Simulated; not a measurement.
```yaml
crystal:
  periodic: [false, false, false]
  atoms:
    - {symbol: N, position_ang: [-1.412475, 1.887923, 0.653064]}
    - {symbol: C, position_ang: [1.501603, 1.190208, 0.253694]}
    - {symbol: B, position_ang: [-1.562469, -0.939933, 1.418636]}
    - {symbol: Si, position_ang: [0.740447, -2.207058, -2.604122]}
    - {symbol: H, position_ang: [-1.478156, 3.394973, -1.310168]}
    - {symbol: H, position_ang: [-1.894605, 3.443200, 2.503074]}
    - {symbol: H, position_ang: [3.869197, 1.418263, 1.534611]}
    - {symbol: H, position_ang: [-2.282127, -1.973625, 3.173109]}
    - {symbol: H, position_ang: [0.436107, -1.369171, -5.623137]}
    - {symbol: H, position_ang: [2.931368, -4.718089, -1.873111]}
basis:
  gaussian: {orbitals: ANO-RCC-VTZP}
hamiltonian: {xc: {name: rPW86-PBE}, dispersion: d3bj}
output: {forces: true}
```

```sh
$ dft run in.yaml --threads 2 --pin off --events-out ev --progress --plain --max-ram 4352MiB
```

It prints (some lines left out):

```
Functional definition: rPW86-PBE
1407 factors; their error is unknown
mean field evaluation 1: about -11129.8864 eV, gradient 1.1e2 eV
mean field evaluation 2: about -10752.6911 eV, gradient 2.2e2 eV
mean field evaluation 4: about -10957.0593 eV, gradient 1.9e2 eV
mean field evaluation 8: about -11170.1415 eV, gradient 3.9e1 eV
mean field evaluation 16: about -11176.5198 eV, gradient 2.1e-2 eV
mean field -11176.51975870 eV, -410.7295254152 hartree, gradient 1.9e-5 eV, S^2 0.000000; 8 other end points of the search recorded, 0 dependent functions left out
reference -11176.52004630 eV, -410.7295359843 hartree; 19, 19 occupied and 189, 189 virtual orbitals, 1407 factors
Total energy: -11176.66760131 eV, -410.7349585307 hartree
Relativity: scalar
Atom 0 at    -1.412475     1.887923     0.653064 Å, force     0.712072     1.127710     0.142550 eV/Å
Atom 1 at     1.501603     1.190208     0.253694 Å, force     0.007198     0.176103     0.472097 eV/Å
Atom 2 at    -1.562469    -0.939933     1.418636 Å, force    -0.606292    -0.358142     1.598036 eV/Å
Atom 3 at     0.740447    -2.207058    -2.604122 Å, force     0.514541    -0.202085    -0.840487 eV/Å
Atom 4 at    -1.478156     3.394973    -1.310168 Å, force     0.061312    -1.005108     1.381640 eV/Å
Atom 5 at    -1.894605     3.443200     2.503074 Å, force     0.392078    -1.099269    -1.381846 eV/Å
Atom 6 at     3.869197     1.418263     1.534611 Å, force    -1.315144    -0.073585    -0.541448 eV/Å
Atom 7 at    -2.282127    -1.973625     3.173109 Å, force     0.727422     1.082838    -1.824105 eV/Å
Atom 8 at     0.436107    -1.369171    -5.623137 Å, force     0.160535    -0.394526     1.268347 eV/Å
Atom 9 at     2.931368    -4.718089    -1.873111 Å, force    -0.653723     0.746064    -0.274783 eV/Å
Dipole moment:    -0.226145    -0.332901    -0.150051 e Å
```

**Question.** Something in this input is off. What?

**Answer.** The geometry is stretched to more than twice its size. Self-consistency was reached. The result belongs to that input, not to the molecule as meant.
